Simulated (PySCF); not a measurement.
C₄H₁₄Al₂, singlet, at a GFN2-xTB geometry (such geometries of metal compounds can be far from the true shape). Base run: PBE/6-31G in PySCF.

Input for PySCF:
```python
from pyscf import gto, scf, dft

mol = gto.Mole()
mol.atom = '''
    Al    1.360684   -0.008744    0.082393
    Al   -1.361678    0.007916   -0.084254
    H     0.006617    1.187803   -0.007660
    C     2.194728   -0.020865    1.883659
    H     1.901898   -0.900298    2.469786
    H     1.910190    0.853828    2.480638
    H     3.289876   -0.025676    1.838105
    C     2.124197   -0.003307   -1.747907
    H     2.738292   -0.872296   -2.006017
    H     2.718566    0.881117   -2.000523
    H     1.268493   -0.010218   -2.438791
    H    -0.007187   -1.188301    0.001226
    C    -2.115847    0.033585    1.749704
    H    -2.732322   -0.830571    2.018196
    H    -2.704405    0.922646    1.999432
    H    -1.255756    0.027625    2.435194
    C    -2.202096   -0.008716   -1.882451
    H    -1.931956   -0.902823   -2.457162
    H    -1.898381    0.850620   -2.492144
    H    -3.296892    0.013135   -1.834115
'''
mol.basis = '6-31g'
mol.charge = 0
mol.spin = 0
mol.verbose = 4
mol.build()

mf = dft.RKS(mol)
mf.xc = 'pbe'
mf.kernel()
```

Each row names what was changed in the base input (with any setting that the change needs).

| change | ΔE vs base (mEh) | fitting functions |
|---|---|---|
| base | 0.000 | - |
| auxbasis = cc-pvtz-ri | -9.436 | 988 |
| auxbasis = cc-pvqz-jkfit | -0.041 | 1434 |
| auxbasis = cc-pvtz-jkfit | -0.066 | 978 |
| auxbasis = def2-universal-jkfit | -0.126 | 808 |
| auxbasis = even-tempered beta=3.0 | -13.037 | 434 |
| auxbasis = default (with mf = mf.density_fit()) | -0.090 | 826 |
| auxbasis = def2-tzvp-ri | (withheld) | (withheld) |
| auxbasis = def2-universal-jfit | (withheld) | (withheld) |
| auxbasis = autoaux | (withheld) | (withheld) |

**Question.** Complete the blanks.

**Answer.** 
- auxbasis = def2-tzvp-ri, ΔE vs base (mEh): -10.233
- auxbasis = def2-tzvp-ri, fitting functions: 740
- auxbasis = def2-universal-jfit, ΔE vs base (mEh): -0.213
- auxbasis = def2-universal-jfit, fitting functions: 452
- auxbasis = autoaux, ΔE vs base (mEh): -8.946
- auxbasis = autoaux, fitting functions: 686

A fitting set is made for a task (jfit for Coulomb, jkfit for Coulomb and exchange, ri for correlation) and for a family of orbital bases.
